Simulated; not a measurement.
Reactions of CH$_{5}$NSSi (`N[SiH]1CS1`).

Gas-phase electronic energies from the program, PBE0-D4/def2-TZVP geometries. CCSD(T)/CBS adds triple-zeta CCSD(T) − MP2 to the extrapolated MP2 energy (def2 sets, frozen cores). This one scheme is used for every species. Functionals use def2-TZVPP. Elements past krypton have def2 core potentials. For I, Se, Sn outer-core shells are correlated without core-valence functions, which leaves a few kJ/mol of doubt a bond. Scalar relativity is left out up to krypton. One conformer a species, not always the lowest.

| reaction | ωB97M-V (kcal/mol) | ωB97X-V (kcal/mol) | r2SCAN-D4 (kcal/mol) | B2PLYP (kcal/mol) |
| --- | --- | --- | --- | --- |
| `N[SiH]1CS1` + `C[CH2][SnH]([F])[F]` → `N[Si]1(F)CS1` + `C[CH2][SnH2][F]` | -16.9 | -15.8 | -16.0 | -16.1 |
| `N[SiH]1CS1` + `OC(F)[SiH2][SiH3]` → `[SiH3][SiH]1CS1` + `N[SiH2]C(O)F` | -0.9 | -0.6 | -1.1 | -0.9 |
| `N[SiH]1CS1` + H₂ → `C1[SiH2]S1` + NH₃ | 10.0 | 9.4 | 10.6 | 9.2 |
| `N[SiH]1CS1` + HI → `I[SiH]1CS1` + NH₃ | -5.4 | -5.4 | -6.7 | -5.6 |
| `N[SiH]1CS1` + `CB(N)F` → `F[SiH]1CS1` + `CB(N)N` | -4.0 | -3.9 | -4.0 | -4.2 |
| `N[SiH]1CS1` → `SC1N[SiH2]1` | 49.2 | 48.4 | 50.0 | 49.5 |
| `N[SiH]1CS1` + SiH₄ → `[SiH3][SiH]1CS1` + NH₃ | 14.1 | 13.0 | 11.9 | 13.9 |
| `N[SiH]1CS1` → `NC([SiH3])=S` | 31.3 | 31.0 | 29.8 | 28.2 |
| `N[SiH]1CS1` → `C=N[SiH2]S` | 14.5 | 14.1 | 16.1 | 12.1 |
| `N[SiH]1CS1` + H₂Se → `[SeH][SiH]1CS1` + NH₃ | -0.8 | -0.8 | -2.0 | -1.0 |

Problem. Give the CCSD(T)/CBS values in the same order. (An estimate is asked.)

Solution. The program gave: -15.8, -1.0, 9.7, -7.4, -4.6, 50.0, 12.4, 31.7, 14.3, -2.4 kcal/mol.

Largest T1 diagnostic: 0.018, for `NC([SiH3])=S`.

Wall times of runs on species here (2 to 12 atoms): PBE0-D4/def2-TZVPP single point (21 runs), 0.05 to 8.5 s each; B97M-V/def2-TZVPP single point (17 runs), 0.15 to 25 s each; PBE0-D4/def2-TZVP relaxation (21 runs), 0.15 to 66 s each; PBE0-D4/def2-TZVP vibrational analysis (17 runs), 0.15 s to 5.1 min each. They ran on 2 to 4 threads of various AMD EPYC, Arm Neoverse and Intel Xeon processors (where recorded). Some hosts were shared with other jobs. The program was a development build.
